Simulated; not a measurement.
Pt4+, 74 electrons, occupied as [Kr] 4d10 4f14 5s1 5p6 5d6 5f1 (not the ground configuration). Calculated with a radial shooting solver on a logarithmic mesh with Libxc functionals: scalar-relativistic Kohn-Sham, PBE, spin-unpolarised, spherical densities, point nucleus.

Local quantities along the radius. ELF = 1/(1 + alpha^2) is the electron localisation function; alpha = (tau - tau_W)/tau_unif compares the Pauli kinetic energy density with that of the uniform gas. tau is taken from the large components.

r (bohr),ELF,alpha
0.001013,0.999,0.02286
0.001179,0.999,0.02377
0.001373,0.999,0.02492
0.001598,0.999,0.02639
0.00186,0.999,0.02826
0.002183,0.999,0.03077
0.002541,0.999,0.03385
0.002958,0.999,0.03784
0.003444,0.998,0.04306
0.004009,0.998,0.05002
0.004668,0.996,0.05947
0.005434,0.995,0.07256
0.006326,0.992,0.09114
0.007364,0.986,0.1182
0.008573,0.975,0.1588
0.009981,0.953,0.2210
0.01162,0.908,0.3180
0.01353,0.820,0.4691
0.01575,0.675,0.6945
0.01833,0.504,0.9914
0.02134,0.377,1.285
0.02504,0.332,1.417
0.02916,0.378,1.283
0.03394,0.495,1.009
0.03951,0.631,0.7648
0.046,0.720,0.6230
0.05355,0.740,0.5928
0.06234,0.680,0.6865
0.07258,0.536,0.9310
0.08449,0.387,1.260
0.09836,0.352,1.357
0.1145,0.459,1.085
0.1333,0.624,0.7765
0.1552,0.714,0.6332
0.1807,0.680,0.6858
0.2103,0.493,1.015
0.2448,0.296,1.542
0.2873,0.328,1.430
0.3345,0.545,0.9133
0.3894,0.696,0.6611
0.4533,0.711,0.6378
0.5278,0.614,0.7932
0.6144,0.432,1.147
0.7153,0.306,1.505
0.8327,0.346,1.375
0.9694,0.501,0.9974
1.128,0.601,0.8142
1.314,0.576,0.8575
1.529,0.444,1.119
1.78,0.255,1.710
2.073,0.102,2.967
2.413,0.033,5.443
2.809,0.013,8.861
3.297,0.007,11.69
3.838,0.005,14.17
4.468,0.003,18.93
5.201,0.001,29.84
6.055,0.000,57.62
7.049,0.000,141.3
8.206,0.000,456.7

On this mesh the ELF has minima near r = 0.025, 0.098, 0.24, 0.72 bohr, which separate the shells, and maxima near 0.054 (0.74), 0.16 (0.71), 0.45 (0.71), 1.1 (0.60).

Time and hardware: the calculation behind this took 0.16 s of wall time on one thread of Arm Neoverse V2. The host was shared with other jobs.
